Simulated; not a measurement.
Consider the hydrogenolysis of the Si–N bond: `BN(C)[SiH2]S` + H₂ → `[SiH3]S` + `BNC`.

Gas-phase electronic energies from the program, PBE0-D4/def2-TZVP geometries. CBS: MP2 limit from def2 TZ/QZ plus the TZ coupled-cluster correction, frozen cores. This one scheme is used for every species. Functionals use def2-TZVPP. B3LYP here is the variant with VWN-RPA as its local correlation; programs differ in this. One conformer a species, not always the lowest.

`BN(C)[SiH2]S`:

Cartesian coordinates in Å:
```
B 0.593 -0.787 -1.293
N -0.134 -0.008 -0.391
C -1.467 0.493 -0.719
Si 0.378 0.424 1.228
S 2.387 -0.055 1.702
H 0.109 -1.034 -2.363
H 1.674 -1.196 -0.991
H -1.751 0.151 -1.714
H -2.214 0.132 -0.004
H -1.491 1.587 -0.707
H -0.565 -0.221 2.178
H 0.290 1.899 1.377
H 2.191 -1.385 1.698
```

H₂:

Cartesian coordinates in Å:
```
H -0.237 0.084 -0.275
H 0.237 -0.084 0.275
```

`[SiH3]S`:

Z-matrix (Å, degrees):
```
Si
S 1 2.137
H 1 1.485 2 111.6
H 1 1.485 2 111.6 3 -122.0
H 1 1.482 2 104.8 3 119.0
H 2 1.344 1 94.7 3 60.9
```

`BNC`:

Z-matrix (Å, degrees):
```
C
N 1 1.444
H 1 1.090 2 109.0
H 1 1.094 2 111.6 3 119.5
H 1 1.094 2 111.6 3 -119.5
B 2 1.383 1 126.9 3 0.1
H 2 1.008 1 113.9 3 -179.9
H 6 1.197 2 118.8 1 180.0
H 6 1.199 2 118.9 1 -0.0
```

```csv
level,ΔE (kJ/mol),difference from CCSD(T)/CBS
r2SCAN-D4,18.4,-2.5
PBE0-D4,13.1,-7.8
B3LYP-D4,16.6,-4.3
ωB97M-V,17.8,-3.1
B2PLYP,10.0,-10.9
PBE,3.3,-17.6
r2SCAN,15.2,-5.7
PBE0,3.1,-17.8
HF/def2-TZVPP,-8.9,-29.8
MP2/def2-TZVPP,27.9,7.0
CCSD(T)/def2-TZVPP,18.5,-2.4
MP2/def2-QZVPP,29.4,8.5
SCS-MP2/def2-QZVPP,21.1,0.2
HF/CBS(def2),-8.3,-29.2
MP2/CBS(def2),30.2,9.3
CCSD/CBS(def2),15.0,-5.9
CCSD(T)/CBS,20.9,0
```

Largest T1 diagnostic among the species: 0.012.

The D4 term adds +18.0 kJ/mol with B3LYP and +10.0 kJ/mol with PBE0; it sums over pairs of atoms, weighted by their polarisabilities, and B3LYP, whose exchange is more repulsive, gets the larger term. In def2-TZVPP, CCSD(T) changes the Hartree–Fock value by +27.3 kJ/mol (the triples alone add +5.9 kJ/mol) and MP2 changes it by +36.7 kJ/mol.

CCSD(T)/CBS has its own doubt, a few kJ/mol and more with outer-core shells, so smaller differences from it don't rank the levels.

Wall times of runs on species here (2 to 13 atoms): CCSD(T)/def2-QZVPP single point, 0.15 s on 2 threads; B3LYP-D4/def2-TZVPP single point (4 runs), 0.1 to 7.5 s each on 2 to 4 threads; B97M-V/def2-TZVPP single point (3 runs), 0.15 to 4.8 s each on 2 to 4 threads; wB97M-V/def2-TZVPP single point (4 runs), 0.15 to 17 s each on 2 to 4 threads; PBE0-D4/def2-TZVP relaxation (4 runs), 0.15 to 43 s each on 2 to 4 threads; PBE0-D4/def2-TZVP vibrational analysis (3 runs), 0.15 to 28 s each on 2 to 4 threads. They ran on Arm Neoverse V1 or Arm Neoverse V2 (where recorded). Some hosts were shared, and the program was a development build.
